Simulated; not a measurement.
Calculation: frozen-core CCSD(T)/cc-pVTZ // CAM-B3LYP-D3(BJ)/def2-TZVP.

Input:
```yaml
crystal:
  periodic: [false, false, false]
  atoms:
    - { symbol: B, position_ang: [-0.598194, 0.757167, -0.169786] }
    - { symbol: C, position_ang: [0.90807, 0.617518, -0.292181] }
    - { symbol: C, position_ang: [0.522312, -0.647878, -0.02117] }
    - { symbol: N, position_ang: [-0.838636, -0.685599, -0.448897] }
    - { symbol: H, position_ang: [-1.334467, 1.520186, 0.362842] }
    - { symbol: H, position_ang: [1.840756, 1.112138, -0.097483] }
    - { symbol: H, position_ang: [0.982789, -1.457955, 0.538421] }
    - { symbol: H, position_ang: [-1.482629, -1.215579, 0.128253] }
basis:
  gaussian: { orbitals: cc-pVTZ }
correlation:
  method: ccsd_t
```

Output:

```
WARN dft: RAYON_NUM_THREADS=2 ignored (pool sized by the plan → 2); use --threads N
Functional definition: HF
1010 factors; integrals over basis functions are off by at most 1.1e-3 eV
mean field evaluation 1: about -4274.3912 eV, gradient 3.5e1 eV
mean field evaluation 2: about -4274.3956 eV, gradient 3.5e1 eV
mean field evaluation 4: about -4277.5318 eV, gradient 3.5e0 eV
mean field evaluation 8: about -4277.5770 eV, gradient 9.6e-2 eV
mean field evaluation 16: about -4277.5710 eV, gradient 8.2e-1 eV
mean field -4277.57707954 eV, -157.1980582273 hartree, gradient 3.1e-6 eV, S^2 0.000000; 0 other end points of the search recorded, 0 dependent functions left out
4 core orbitals not correlated
reference -4277.57707954 eV, -157.1980582273 hartree; 10, 10 occupied and 162, 162 virtual orbitals, 1010 factors
second order -16.86302413 eV of doubles, -0.00000000 eV of singles
cycle   1  -16.94719414 eV  change   -8.4e-2 eV  update   9.2e-2
cycle   2  -17.38729522 eV  change   -4.4e-1 eV  update   2.8e-2
cycle   3  -17.48361287 eV  change   -9.6e-2 eV  update   1.5e-2
cycle   4  -17.47383066 eV  change    9.8e-3 eV  update   4.4e-3
cycle   5  -17.47335405 eV  change    4.8e-4 eV  update   2.3e-3
cycle   6  -17.47413369 eV  change   -7.8e-4 eV  update   7.4e-4
cycle   7  -17.47369425 eV  change    4.4e-4 eV  update   2.9e-4
cycle   8  -17.47370031 eV  change   -6.1e-6 eV  update   1.1e-4
cycle   9  -17.47374738 eV  change   -4.7e-5 eV  update   3.9e-5
cycle  10  -17.47372404 eV  change    2.3e-5 eV  update   2.1e-5
perturbative correction -0.84826755 eV, -0.0311732576 hartree
Total energy: -4295.89907114 eV, -157.8713789995 hartree
```

Cost: about 30 core-seconds (a rough figure).
